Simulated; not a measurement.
Consider the formal exchange of groups at the Si–C bond: `CC([SiH3])[SiH2]F` + `BN[SiH3]` → `[SiH3]BN[SiH3]` + `CC[SiH2]F`.

Computed with an electronic-structure code on PBE0-D4/def2-TZVP structures; ΔE is electronic, products minus reactants. CCSD(T)/CBS is the MP2 limit (def2-TZVPP, def2-QZVPP) plus CCSD(T) − MP2 in def2-TZVPP, frozen cores. This one scheme is used for every species. Functionals use def2-TZVPP. B3LYP here is the variant with VWN-RPA as its local correlation; programs differ in this. Each species was taken in one conformer, which may not be the lowest.

**Question.** Is it downhill or uphill in electronic energy at CCSD(T)/CBS, and by how much? (Estimate.)

**Answer.** The program gave: Uphill: ΔE = +21.0 kJ/mol.

**Question.** What do these levels give: r2SCAN-D4, PBE0-D4, B3LYP-D4, ωB97M-V, B2PLYP, PBE, r2SCAN, PBE0, HF/def2-TZVPP, MP2/def2-QZVPP, SCS-MP2/def2-QZVPP, CCSD/CBS(def2)? (An estimate is asked.)

**Answer.** The program gave: r2SCAN-D4 16.0, PBE0-D4 13.1, B3LYP-D4 16.4, ωB97M-V 23.0, B2PLYP 19.2, PBE 7.6, r2SCAN 15.6, PBE0 11.5, HF/def2-TZVPP 21.5, MP2/def2-QZVPP 29.0, SCS-MP2/def2-QZVPP 26.7, CCSD/CBS(def2) 20.7 kJ/mol.

Largest T1 diagnostic among the species: 0.014.

From PBE to PBE0 (25 % exact exchange), in def2-TZVPP and without D4, ΔE moves by +3.9 kJ/mol.

Wall-clock times of runs on species here (9 to 14 atoms): PBE0-D4/def2-TZVPP single point (4 runs), 1 to 4.7 s each on 2 to 4 threads; PBE0-D4/def2-TZVP vibrational analysis (2 runs), 32 s to 1.7 min each on 2 to 4 threads, plus one NVIDIA H100 GPU for one of the runs. They ran on various AMD EPYC and Arm Neoverse processors. The hosts and some GPUs were shared, and the program was a development build.
